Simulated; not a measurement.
Ir2(CO)8 bridged (Ir2C8O8), relaxed as a singlet with RKS PBE-D4/def2-SVP, starting from the GFN1-xTB geometry. Force threshold 0.03 eV/Å.

In the def2 sets Ir takes a core potential; there is no spin–orbit coupling. Another isomer (singlet) lies 0.24 eV lower at PBE0-D4/def2-TZVP; other spin states weren't run for this one.

Start:

```xyz
18

C    -1.2049   -1.4921    2.1782
C    -2.7139    0.4922    0.8966
C    -2.0693   -2.0190   -0.6859
C     0.7519   -1.2892    0.1416
C     1.1763    2.6224   -0.3952
C     2.1129    0.2688   -2.0707
C     2.6857    0.6424    0.8893
C    -0.7358    0.6639   -1.1237
Ir   -1.1974   -0.6240    0.4480
Ir    1.1959    0.6874   -0.3459
O    -1.3396   -1.9829    3.1881
O    -3.6426    1.0442    1.2309
O    -2.8927   -2.7717   -0.8836
O     1.3270   -2.2913    0.2180
O     1.2963    3.7468   -0.4086
O     2.9502    0.4228   -2.8184
O     3.5975    0.7284    1.5526
O    -1.2976    1.1508   -2.0113
```

**Question.** Estimate the energy that the relaxation releases and the steps that it takes.

**Answer.** 70.3 kJ/mol, in 13 steps; 32 s on 2 threads of AMD EPYC 7R13 on a shared host and a share (18 GiB) of an NVIDIA H100 80GB HBM3. No frequencies were taken in this run, so the end may be a saddle point.

**Question.** Does the start keep its bonding and symmetry?

**Answer.** By distances, no bond broke or formed. The bond that changes most is C3–Ir9, from 2.00 to 1.93 Å (atoms count from 1). Point group C2v at the start, C2v at the end, both within 0.05 Å.

**Question.** Predict the relaxed structure.

**Answer.** 
Cartesian coordinates in Å:
```
C -1.0018 -1.3338 2.2418
C -2.5425 0.6883 0.9329
C -2.1027 -1.9994 -0.6133
C 0.7543 -1.3930 -0.0250
C 0.9693 2.6107 -0.2315
C 2.1455 0.3260 -2.0213
C 2.5097 0.5888 1.0781
C -0.7330 0.5587 -1.2887
Ir -1.1908 -0.6392 0.4142
Ir 1.1902 0.6642 -0.3750
O -0.9159 -1.7784 3.3047
O -3.3695 1.4422 1.2201
O -2.7005 -2.8168 -1.1717
O 1.3324 -2.4232 0.0178
O 0.8654 3.7604 -0.1843
O 2.7681 0.1769 -2.9843
O 3.3187 0.5403 1.9015
O -1.2968 1.0271 -2.2161
```
Bond lengths (bridged metal pairs left out): 10 × C–Ir 1.93 to 2.13 Å; 8 × C–O 1.16 to 1.18 Å; 1 × Ir–Ir 2.83 Å.
